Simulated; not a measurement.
Starting geometry of a relaxation: [C2H7OSi]− (intended: bonds 6 C–H, 2 C–Si, 1 H–Si, 1 O–Si), all coordinates scaled by 0.88.

```xyz
11

C     -1.2732    -0.4812     0.0468
Si    -0.1035     0.7478     0.0057
C      1.3560    -0.1094     0.0072
O     -0.2282     1.7030     0.9541
H     -0.9232    -1.3520    -0.1468
H     -1.6724    -0.5230     0.9177
H     -1.9827    -0.3097    -0.5738
H     -0.1708     1.1580    -1.2560
H      1.4634    -0.6147     0.8152
H      2.0928     0.5021    -0.0433
H      1.4417    -0.7210    -0.7270
```
Charge -1, spin multiplicity 1.

Level of theory: PBE0/def2-TZVPD, restricted.

After 13 energy evaluations the energy has fallen by 562.3 kJ/mol and the intended bonds are there. The end point (Cs): minimum.

Final geometry:
```xyz
11

C     -1.4431    -0.5478     0.0211
Si    -0.1183     0.8302    -0.0713
C      1.5355    -0.1157     0.1093
O     -0.3215     2.0308     0.9105
H     -1.2647    -1.3424    -0.7142
H     -1.4581    -1.0003     1.0195
H     -2.4368    -0.1270    -0.1660
H     -0.1243     1.1763    -1.5681
H      1.6199    -0.5547     1.1103
H      2.3778     0.5717    -0.0222
H      1.6335    -0.9213    -0.6291
```

Bonds are judged by distance (1.2 times the sum of covalent radii, 1.32 for bridging hydrogen, 1.5 where pieces are held stiffly; atoms across a flat four-ring of two O, N, S or halogen bridges, and doubly bridged s-block atoms, are not joined).
